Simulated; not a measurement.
All-electron atom: Tb I in [Xe] 4f9 6s2. Calculated with a radial shooting solver on a logarithmic mesh with Libxc functionals: scalar-relativistic Kohn-Sham, LDA (Slater exchange, Perdew-Wang correlation), spin-polarised, spherical densities, point nucleus; open shells are filled with parallel spins first (spin-orbit coupling, left out, can overturn this in heavy ions).

Local quantities along the radius. ELF = 1/(1 + alpha^2) is the electron localisation function; alpha = (tau - tau_W)/tau_unif compares the Pauli kinetic energy density with that of the uniform gas (summed over spins). tau is taken from the large components.

```
   r/bohr * ELF (the largest magnitude, 0.999, reaches the edge; | marks zero)
 0.001675 |                                                      *
 0.002288 |                                                      *
 0.003125 |                                                      *
  0.00427 |                                                      *
 0.005787 |                                                      *
 0.007905 |                                                      *
   0.0108 |                                                     *
  0.01475 |                                                 *
  0.02016 |                                    *
  0.02732 |                   *
  0.03732 |                    *
  0.05099 |                                  *
  0.06965 |                                        *
  0.09516 |                          *
     0.13 |                   *
   0.1762 |                                    *
   0.2407 |                                     *
   0.3288 |            *
   0.4492 |                              *
   0.6137 |                                      *
   0.8384 |                     *
    1.136 |                     *
    1.552 |                                *
    2.121 |                 *
    2.897 |     *
    3.958 |                             *
    5.407 |                                                   *
    7.329 |                                                  *
    10.01 |                *
    13.68 *
```

On this mesh the ELF has minima near r = 0.032, 0.11, 0.33, 0.98, 2.9 bohr, which separate the shells, and maxima near 0.070 (0.74), 0.21 (0.74), 0.52 (0.71), 1.6 (0.59), 6.3 (0.96).

Self-consistent cycle (total energy in hartree, residual of the potential): 1: -11700.41532, 3e+00; 2: -11701.15271, 2e+00; 3: -11701.37169, 5e-01; 4: -11701.37259, 6e-02; 5: -11701.37312, 2e-02; 6: -11701.37371, 4e-02; 7: -11701.37398, 1e-02; 8: -11701.37400, 7e-03; 9: -11701.37401, 6e-04; 10: -11701.37401, 5e-05; 11: -11701.37401, 9e-06; 12: -11701.37401, 3e-06; 13: -11701.37401, 1e-08; 14: -11701.37401, 2e-09.

The calculation behind this took 0.41 s on one thread (processor not recorded).
